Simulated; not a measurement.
The same path of Cl3FTi + H4Si (10 atoms, charge 0, multiplicity 1) was run twice with different band settings. Lost on the way: Si6–H10. Made: Ti1–Si6, F2–H10.

Computed with RKS PBE-D4/def2-SVP.

Relaxed end points:

```xyz
10
Properties=species:S:1:pos:R:3
Ti 0.605 -0.055 -0.184
F 0.938 0.144 1.506
Cl 2.485 0.043 -1.276
Cl -0.709 1.545 -0.879
Cl -0.329 -1.994 -0.527
Si -3.221 0.065 1.430
H -3.304 -0.520 0.049
H -4.127 -0.702 2.354
H -3.637 1.508 1.401
H -1.809 -0.034 1.939
```

```xyz
10
Properties=species:S:1:pos:R:3
Ti -0.273 -0.096 -0.239
F -0.191 -0.870 1.863
Cl 1.388 1.210 0.337
Cl -1.158 0.892 -1.985
Cl 0.017 -2.169 -0.876
Si -2.590 0.387 0.865
H -3.781 -0.320 0.274
H -2.491 -0.203 2.302
H -2.929 1.836 1.102
H -1.100 -0.668 2.169
```

Common settings: climbing image yes; spring 5.0 eV/Å²; optimiser quadratic models (default); start path through a guess of the saddle point; force threshold 0.05 eV/Å; iteration limit 60; end points relaxed.

| run | movable images |
| --- | --- |
| 1 | 5 |
| 2 | 2 |

(1) What does each run give, and how far can it be trusted?

## Answers

(1) Run 1: converged after 20 iterations, highest image 2.139 eV above the first end. Neighbouring images differ by up to 1.2 eV, so the band resolves the path poorly. A vibrational analysis at the climbing image gives one clearly imaginary mode, 478i cm⁻¹, and a faint second one (31i cm⁻¹) that may be numerical noise or a soft torsion: probably a first-order saddle point.
Run 2: converged after 22 iterations, highest image 2.009 eV above the first end. Neighbouring images differ by up to 1.8 eV, so the band resolves the path poorly. The order of the stationary point at the top wasn't checked. So few images can step over the top or miss a turn of the path.
The orbitals stay closed-shell, which can raise the energy where a bond breaks towards radicals; this wasn't checked here.

Wall-clock times: PBE-D4/def2-SVP relaxation (2 runs, 10 atoms), 21 to 48 s each; PBE-D4/def2-SVP vibrational analysis, 86 s; PBE-D4/def2-SVP path search (2 runs, 10 atoms), 1.8 to 4.1 min each. They ran on 4 threads of Arm Neoverse V1. Launch command: `dft run input.yaml --threads 4 --pin off --max-ram 5120MiB --backend cpu --events-out ev --progress --plain --runs-dir out`. Each time covers all that its run computed. The hosts were shared, and the program was a development build.
